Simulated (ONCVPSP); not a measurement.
# Before and after: ONCV potential for Pa (Z = 91)

ONCVPSP 4.0.1 input, shortened (lines: element, Z, core and valence counts, functional; n l f; lmax; l rc ep ncon nbas qcut; lloc lpopt rc5 dvloc0; l nproj debl; icmod fcfact rcfact), PBE, scalar-relativistic:

```
  Pa 91.00   15    4        4      upf
    1    0    2.00
    2    0    2.00
    2    1    6.00
    3    0    2.00
    3    1    6.00
    3    2   10.00
    4    0    2.00
    4    1    6.00
    4    2   10.00
    4    3   14.00
    5    0    2.00
    5    1    6.00
    5    2   10.00
    6    0    2.00
    6    1    6.00
    5    3    2.00
    6    2    1.00
    7    0    1.00
    7    1    1.00
    3
    0    3.50    0.00    4    7    1.50
    1    4.00    0.00    4    8    2.20
    2    3.45    0.00    4    9    4.30
    3    1.60    0.00    3    8   10.60
    4    5    1.55    1.00
    0    2    1.80
    1    2    1.10
    2    1    2.40
    3    2    3.30
    0    0.00    0.00
```

Change: core correction polynomial model core, fcfact 0.45.

Cutoffs: the cutoffs (Ha) at which the residual kinetic energy of the hardest occupied pseudo-wave falls to 1 and 0.1 mHa per electron; they do not see the model core or the augmentation charge, which bear on the density cutoff. Errors are all-electron minus pseudo energies relative to the spin-unpolarised reference configuration.

Problem. Predict the effect on cutoff, ghosts and configuration errors.

Solution. The potential gets neither clearly harder nor softer (41 Ha and 46 Ha → 41 Ha and 46 Ha); both files keep a bound ghost (p, s); of the 4 tests that both files solve, the error grows in 2 and shrinks in 1 by more than 15 % and 0.3 meV (median size 55.6 → 15.8 meV). A model core, the more so a compact one, raises the density cutoff, which this test does not measure.

```csv
quantity,base,changed
"cutoff, loose",41 Ha,41 Ha
"cutoff, tight",46 Ha,46 Ha
bound ghosts,"s, p","s, p"
GHOST(+) flags under 300 eV,"p at 38.1 eV, s at 39.7 eV","p at 38.1 eV, s at 39.7 eV"
"error for 5f2 6d1 7s2 7p0, meV [ΔE -3.09 eV]",+7.2,-7.2
"error for 5f2 6d1 7s1 7p0, meV [ΔE 3.50 eV]",+1.9,-6.3
"error for 5f2 6d1 7s0 7p0, meV [ΔE 15.32 eV]",+141,-24
"error for 5f1 6d1 7s2 7p0, meV [ΔE 4.22 eV]",-104,-354
s: phases at 3.56 bohr within 0.05 rad from the reference energy up to (Ha; the scan ends near 5),n/a,n/a
p: phases at 4.06 bohr within 0.05 rad from the reference energy up to (Ha; the scan ends near 5),1.2,1.2
d: phases at 3.50 bohr within 0.05 rad from the reference energy up to (Ha; the scan ends near 5),0.5,0.5
f: phases at 1.63 bohr within 0.05 rad from the reference energy up to (Ha; the scan ends near 5),to the end of the scan,to the end of the scan
```

 A true bound ghost makes a file unfit for plane-wave use even where its test errors are small: the radial tests pick states by their node count and pass the ghost by.

Run times: of two timed runs behind this, the shorter took 9.3 s of wall time and the longer 11 s, on one thread (processor not recorded).
